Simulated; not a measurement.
Species: Cd+. Configuration: [Kr] 4d10 5s1.

Method: scalar-relativistic Kohn-Sham, SCAN, spin-polarised, spherical densities, finite nucleus; open shells are filled with parallel spins first (spin-orbit coupling, left out, can overturn this in heavy ions); meta-GGA in the generalised Kohn-Sham scheme; Fermi nuclear charge, rms radius 4.6087 fm; computed with a radial shooting solver on a logarithmic mesh with Libxc functionals.

Energy parts (Ry):
part                        energy
total                 -11190.73199
kinetic                11644.86711
electron-nucleus      -27026.28259
Hartree                 4500.82814
exchange-correlation    -310.14465

Orbitals (lengths in bohr, moments of r in powers of bohr; r(90%) holds 90 % of the orbital's charge):
orbital  occ.  eigenvalue (Ry)  r(90%)      <r>
1s up       1        -1953.929  0.0546  0.03040
1s down     1        -1953.926  0.0546  0.03040
2s up       1        -291.7794   0.203   0.1316
2s down     1        -291.7795   0.203   0.1316
2p up       3        -261.6140   0.187   0.1149
2p down     3        -261.6134   0.187   0.1149
3s up       1        -55.37620   0.526   0.3574
3s down     1        -55.37493   0.526   0.3574
3p up       3        -45.39053   0.536   0.3566
3p down     3        -45.38893   0.536   0.3565
3d up       5        -29.83241   0.529   0.3347
3d down     5        -29.83098   0.528   0.3347
4s up       1         -8.66652    1.28   0.8815
4s down     1         -8.66753    1.28   0.8819
4p up       3         -5.72658    1.42   0.9621
4p down     3         -5.72840    1.42   0.9612
4d up       5         -1.54167    2.05    1.282
4d down     5         -1.52194    1.99    1.257
5s up       1         -1.02142    3.84    2.604

The highest occupied level is 5s up at -13.897 eV. The spin density at the nucleus is 28.13 e/bohr^3 (1s 0.14, 2s 0.11, 3s 0.04, 4s 0.59, 5s 27.24). The electron density at the nucleus is 1.636e+05 e/bohr^3 (large components only). For comparison, the ionisation energy in NIST's Atomic Spectra Database is 16.908 eV (measured). In exact Kohn-Sham theory the highest level is minus the ionisation energy, but local and semilocal functionals leave it too shallow, through self-interaction and a potential that decays too fast; potentials with the right tail come closer.

Empty levels of this run are not shown, since the potential may be unsettled where no density lies.

The calculation behind this took 0.23 s on one thread (processor not recorded).
